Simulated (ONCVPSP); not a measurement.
**U ONCV: all-electron and pseudo phase curves**

uranium (U), optimised norm-conserving Vanderbilt (ONCV), made with ONCVPSP 4.0.1 (revPBE, scalar-relativistic). Core [Xe] 4f14 5d10, reference 5f3 6s2 6p6 6d1 7s2. Waves: 6s+7s: rc 2.35 bohr, ncon 4, nbas 7, qcut 5.2 1/bohr, 2 projectors; 6p: rc 2.05 bohr, ncon 4, nbas 9, qcut 3.5 1/bohr, 2 projectors, debl 3.2 Ha; 6d: rc 3.10 bohr, ncon 4, nbas 8, qcut 3.7 1/bohr, 1 projector; 5f: rc 1.40 bohr, ncon 4, nbas 7, qcut 7.3 1/bohr, local. Local part: the f channel. Core correction: Teter function, parameters optimised by the program.

The phase is arctan(r·R′/R) of the radial function R(r), unwrapped; energies in Ha, scanned from -3 to 5 Ha. A pole is an energy at which the radial function vanishes at the test radius. The pseudo phase is shifted by a multiple of π to meet the all-electron one at the reference energy, and phase errors are pseudo minus all-electron; the curves can meet again beyond the range given. Levels narrower than the energy grid can be missing from the lists of poles. Where the grid stepped over a known ghost or core level, its pole and its step of π were put in at the level’s energy.

| channel | radius (bohr) | reference energy (Ha) | poles, all-electron | poles, pseudo | unbroken range about the reference energy with phases within 0.05 rad | phase error 1 Ha above the reference energy (rad) |
| --- | --- | --- | --- | --- | --- | --- |
| s | 2.39 | -0.15 | -1.54, 3.36 | -1.54, 3.23 | below 4.3 | -0.003 |
| p | 2.08 | -0.85 | 0.29 | -1.11, 0.29 | above -1.1 | +0.000 |
| d | 3.14 | -0.08 | 0.35, 3.08 | 0.26, 0.50, 3.35 | below 0.2 | -3.043 |
| f | 1.42 | -0.12 | 1.79 | 2.00 | below 2.9 | +0.009 |

Note: ghosts flagged at negative energy: s at -392.6 eV, p at -30.2 eV; GHOST(+) flagged for d at 9.4 eV. A true bound ghost makes a file unfit for plane-wave use.

Phases in the p channel:

```
E (Ha)  all-electron  pseudo
 -2.98         1.210   4.349
 -2.76         1.170   4.309
 -2.54         1.117   4.255
 -2.32         1.042   4.180
 -2.10         0.929   4.064
 -1.88         0.741   3.874
 -1.66         0.407   3.536
 -1.44        -0.135   2.991
 -1.22        -0.689   2.440
 -1.00        -1.036  -1.034
 -0.78        -1.232  -1.232
 -0.56        -1.351  -1.351
 -0.34        -1.432  -1.432
 -0.12        -1.491  -1.490
  0.10        -1.537  -1.536
  0.32        -1.575  -1.575
  0.54        -1.609  -1.609
  0.76        -1.641  -1.640
  0.98        -1.671  -1.671
  1.20        -1.703  -1.703
  1.42        -1.737  -1.737
  1.64        -1.776  -1.776
  1.86        -1.823  -1.823
  2.08        -1.883  -1.883
  2.30        -1.964  -1.964
  2.52        -2.084  -2.084
  2.74        -2.277  -2.277
  2.96        -2.610  -2.612
  3.18        -3.134  -3.139
  3.40        -3.666  -3.674
  3.62        -4.009  -4.018
  3.84        -4.207  -4.215
  4.06        -4.327  -4.335
  4.28        -4.407  -4.415
  4.50        -4.464  -4.472
  4.72        -4.507  -4.515
  4.94        -4.540  -4.549
```

The phases are scanned on a grid, which can step over a narrow ghost, so a range of agreement may be shorter than given.

Timing: the ONCVPSP run behind this took 13 s on one thread (processor not recorded).
